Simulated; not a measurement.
Consider the formal exchange of groups at the Si–C bond: `C[Si](F)(F)Cl` + `BO` → `OB[Si](F)(F)Cl` + CH₄.

Program: an electronic-structure code. Geometries: PBE0-D4/def2-TZVP. ΔE: electronic, gas phase. CBS: MP2 limit from def2 TZ/QZ plus the TZ coupled-cluster correction, frozen cores. This one scheme is used for every species. Functionals use def2-TZVPP. B3LYP here is the variant with VWN-RPA as its local correlation; programs differ in this. HSE06 is defined as in plane-wave codes. Each species was taken in one conformer, which may not be the lowest.

`C[Si](F)(F)Cl`:

Cartesian coordinates in Å:
```
C 0.917 0.379 0.209
Si -0.704 -0.371 -0.198
F -0.814 -0.674 -1.747
F -0.891 -1.754 0.546
Cl -2.265 0.822 0.311
H 1.726 -0.297 -0.079
H 1.044 1.323 -0.323
H 0.989 0.572 1.281
```

`BO`:

Cartesian coordinates in Å:
```
B 0.027 0.420 0.015
O 0.442 -0.850 0.191
H 0.780 1.285 0.354
H -1.051 0.652 -0.462
H -0.198 -1.506 -0.098
```

`OB[Si](F)(F)Cl`:

Z-matrix (Å, degrees):
```
Si
B 1 2.018
F 1 1.584 2 114.2
F 1 1.587 2 111.2 3 120.2
Cl 1 2.040 2 110.0 3 -120.9
O 2 1.344 1 118.0 3 13.2
H 2 1.201 1 120.9 3 -168.4
H 6 0.962 2 114.2 1 178.2
```

CH₄:

Z-matrix (Å, degrees):
```
C
H 1 1.090
H 1 1.090 2 109.5
H 1 1.090 2 109.5 3 -120.0
H 1 1.090 2 109.5 3 120.0
```

```tsv
level	ΔE (kcal/mol)	difference from CCSD(T)/CBS
B97M-V	7.1	-0.9
PBE0-D4	6.5	-1.5
B3LYP-D4	6.5	-1.5
r2SCANh-D4	7.8	-0.2
HSE06-D4	6.5	-1.5
PBE-QIDH	8.3	0.3
PBE	5.0	-3.0
revPBE	4.7	-3.3
BLYP	5.3	-2.7
r2SCAN	7.5	-0.5
r2SCAN0	8.3	0.3
HSE06	6.6	-1.4
MP2/def2-SVP	7.5	-0.5
HF/def2-TZVPP	9.3	1.3
SCS-MP2/def2-TZVPP	8.7	0.7
MP2/def2-QZVPP	9.3	1.3
CCSD(T)/CBS	8.0	0
```

Largest T1 diagnostic among the species: 0.014.

From r2SCAN to r2SCAN0 (25 % exact exchange), in def2-TZVPP and without D4, ΔE moves by +0.8 kcal/mol. At CCSD(T), def2-SVP lies −1.9 kcal/mol from the extrapolated value and def2-TZVPP −0.1 kcal/mol.

CCSD(T)/CBS has its own doubt, a few kJ/mol and more with outer-core shells, so smaller differences from it don't rank the levels.

Wall times of runs on species here (5 to 8 atoms): HSE06-D4/def2-TZVPP single point, 0.86 s on 2 threads; PBE0-D4/def2-TZVPP single point (4 runs), 0.25 to 2.8 s each on 2 to 4 threads; r2SCANh-D4/def2-TZVPP single point (4 runs), 0.7 to 4.8 s each on 2 to 4 threads; PBE0-D4/def2-TZVP relaxation (4 runs), 0.85 to 45 s each on 2 to 4 threads; CCSD(T)/def2-QZVPP single point (2 runs), 4.8 to 37 s each on 2 threads; PBE0-D4/def2-TZVP vibrational analysis (4 runs), 1.7 s to 1.9 min each on 2 to 4 threads. The processor was Intel Xeon Platinum 8488C (where recorded). Some hosts were shared with other jobs. The program was a development build.
